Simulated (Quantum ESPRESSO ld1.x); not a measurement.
Results of a calculation; reference values are marked as such.
Ionisation ladder of francium, from Fr59+ to Fr61+. Each ion is in the ground configuration listed by NIST, and IE = E(next ion) - E(this ion). Code: ld1.x of Quantum ESPRESSO 7.5. Model: Dirac Kohn-Sham, revPBE, spin-unpolarised, spherical densities, point nucleus; open shells fill j = l - 1/2 first.

\begin{tabular}{lrrrrrrrr}
species & configuration & E (hartree) & IE, Delta-SCF (eV) & -e(HOMO) (eV) & HOMO & IE, NIST (eV) & kind & error (eV) \\ \hline
Fr59+ & [Ar] 3d10 & -21400.55 & 6367.6 & 6288.5 & 3d5/2 & 6365 & theory & +2.6 \\
Fr60+ & [Ar] 3d9 & -21166.54 & 6526.8 & 6447.0 & 3d5/2 & 6516 & theory & +10.8 \\
Fr61+ & [Ar] 3d8 & -20926.68 & 6687.4 & 6606.8 & 3d5/2 & 6678 & theory & +9.4 \\
\end{tabular}

Reference values: NIST Atomic Spectra Database (exp. = measured, semi-emp. = semi-empirical, theory = theoretical value adopted there). The ionisation energy per charge of the ion left behind rises most, in proportion, at Fr60+ ([Ar] 3d9), from 106.13 to 107.00 eV. Spin polarisation and multiplet splitting are left out, so open shells lie too high by an amount that depends on their filling.

Beside tabulated values, note that spin-unpolarised runs miss the spin-polarisation part of the exchange energy of open shells.

Time and hardware: 4 timed runs behind this needed 1.1 to 1.5 s of wall time each, on one thread (processor not recorded).
